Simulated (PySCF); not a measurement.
Ligand exchange on a metal centre used in film growth or etching (Zr CH3-H). Isolated molecules, 0 K electronic values unless said otherwise. One relaxed conformer stands for each flexible species; it need not be the lowest.

The charge on the central atom (Mulliken) from two functionals at the same geometries (PBE-D3(BJ)/def2-SVP), both in PySCF: PBE-D3(BJ)/def2-TZVP and TPSSh-D3(BJ)/def2-TZVP. 

```
species                                    TPSSh-D3(BJ)/def2-TZVP (e)
-----------------------------------------  --------------------------
0 of 4 CH3 replaced by H ([Zr(CH3)4])                            1.48
1 of 4 CH3 replaced by H ([Zr(CH3)3(H)])                         1.27
2 of 4 CH3 replaced by H ([Zr(CH3)2(H)2])                        1.07
4 of 4 CH3 replaced by H ([Zr(H)4])                              0.81
```

Task: What does PBE-D3(BJ)/def2-TZVP give for each?

Result: 
- 0 of 4 CH3 replaced by H ([Zr(CH3)4]): 1.40
- 1 of 4 CH3 replaced by H ([Zr(CH3)3(H)]): 1.17
- 2 of 4 CH3 replaced by H ([Zr(CH3)2(H)2]): 0.95
- 4 of 4 CH3 replaced by H ([Zr(H)4]): 0.67
Over these rows, drawn at random from the members with no instability flagged (it was tested for open shells, ions and some series alone), PBE minus TPSSh-D3(BJ): mean -0.11 e, from -0.14 e to -0.07 e.
